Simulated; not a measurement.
A set of 12 reactions (hydrogenolysis), with CCSD(T)/CBS values in kJ/mol:

```json
{"reaction": "`C=[CH][AlH][Cl]` + H₂ → `[AlH2][Cl]` + `C=C`", "ΔE": "-5.9"}
{"reaction": "`FC#C[TeH]` + H₂ → `C#C[TeH]` + H–F", "ΔE": "-167.8"}
{"reaction": "`CSCF` + H₂ → `CSC` + H–F", "ΔE": "-104.7"}
{"reaction": "`COCCCl` + H₂ → `CCCl` + CH₃OH", "ΔE": "-95.2"}
{"reaction": "`C[SiH2]CCCl` + H₂ → `CCCl` + `C[SiH3]`", "ΔE": "-26.4"}
{"reaction": "`BO[SiH2]N` + H₂ → `N[SiH3]` + `BO`", "ΔE": "88.5"}
{"reaction": "`[F][GaH][CH2]S` + H₂ → CH₃SH + `[F][GaH2]`", "ΔE": "-18.5"}
{"reaction": "`C[SiH](F)[SiH2]N` + H₂ → `C[SiH](F)[SiH3]` + NH₃", "ΔE": "14.8"}
{"reaction": "`[SH][Ge][Cl]` + H₂ → `[Cl][GeH]` + H₂S", "ΔE": "97.9"}
{"reaction": "`O=C=[N][In]([Cl])[Cl]` + H₂ → `[Cl][InH][Cl]` + `N=C=O`", "ΔE": "31.0"}
{"reaction": "`N#CC=O` + H₂ → `C#N` + `C=O`", "ΔE": "-45.8"}
{"reaction": "`BC=NB` + H₂ → `BN=C` + BH₃", "ΔE": "-7.9"}
```

Gas-phase electronic energies from the program, PBE0-D4/def2-TZVP geometries. CCSD(T)/CBS is the MP2 limit (def2-TZVPP, def2-QZVPP) plus CCSD(T) − MP2 in def2-TZVPP, frozen cores. This one scheme is used for every species. Functionals use def2-TZVPP. B3LYP here is the variant with VWN-RPA as its local correlation; programs differ in this. def2 core potentials past Kr. For Ga, Ge, In, Te outer-core shells are correlated without core-valence functions, which leaves a few kJ/mol of doubt a bond. Scalar relativity is left out up to krypton. Each species was taken in one conformer, which may not be the lowest. Close contacts that the SMILES don't draw, and that count in the energies: S···Ga 2.77 Å in `[F][GaH][CH2]S`.

(1) Give the mean, mean absolute and largest difference (level minus CCSD(T)/CBS, kJ/mol) for: PBE-D4, B3LYP-D4, ωB97X-V, ωB97M-V, B2PLYP, PBE0, B3LYP, HF/def2-TZVPP, MP2/def2-TZVPP, SCS-MP2/def2-TZVPP, CCSD(T)/def2-TZVPP, MP2/def2-QZVPP, SCS-MP2/def2-QZVPP, CCSD/CBS(def2). (Best estimate.)

The largest T1 diagnostic in the set is 0.018, for `N=C=O` (customary mark 0.02).

CCSD(T)/CBS is a level of theory with its own doubt, and the functionals carry their triple-zeta basis error, so these figures describe this set and don't rank the functionals.

Results:

(1) The program gave:
| level | mean | mean absolute | largest |
| --- | --- | --- | --- |
| PBE-D4 | 5.7 | 10.9 | 30.3 |
| B3LYP-D4 | 2.0 | 6.3 | 20.4 |
| ωB97X-V | -0.7 | 7.5 | 21.2 |
| ωB97M-V | 0.0 | 5.3 | 17.1 |
| B2PLYP | -2.3 | 6.0 | -12.2 |
| PBE0 | -3.9 | 9.3 | -20.7 |
| B3LYP | -5.6 | 11.2 | -20.4 |
| HF/def2-TZVPP | -18.5 | 19.1 | -42.8 |
| MP2/def2-TZVPP | 3.3 | 3.8 | 7.0 |
| SCS-MP2/def2-TZVPP | -0.8 | 2.8 | -6.2 |
| CCSD(T)/def2-TZVPP | -1.2 | 3.2 | -6.6 |
| MP2/def2-QZVPP | 3.9 | 5.2 | 10.0 |
| SCS-MP2/def2-QZVPP | -0.3 | 2.2 | -5.0 |
| CCSD/CBS(def2) | -4.8 | 4.8 | -8.4 |

Wall times of runs on species here (2 to 14 atoms): PBE0-D4/def2-TZVPP single point (35 runs), 0.05 to 3.9 s each on 2 to 4 threads; B3LYP-D4/def2-TZVPP single point (35 runs), 0.1 to 6.5 s each on 2 to 4 threads; B97M-V/def2-TZVPP single point (33 runs), 0.15 to 13 s each on 2 to 4 threads; CCSD(T)/def2-QZVPP single point (16 runs), 0.15 to 87 s each on 2 to 4 threads, plus one NVIDIA H100 GPU for 2 of the runs; CCSD(T)/def2-TZVPP single point (35 runs), 0.1 s to 11 min each on 2 to 4 threads; PBE0-D4/def2-TZVP vibrational analysis (33 runs), 0.15 s to 3.1 min each on 2 to 4 threads. They ran on various AMD EPYC, Arm Neoverse and Intel Xeon processors (where recorded). Some hosts and some GPUs were shared, and the program was a development build.
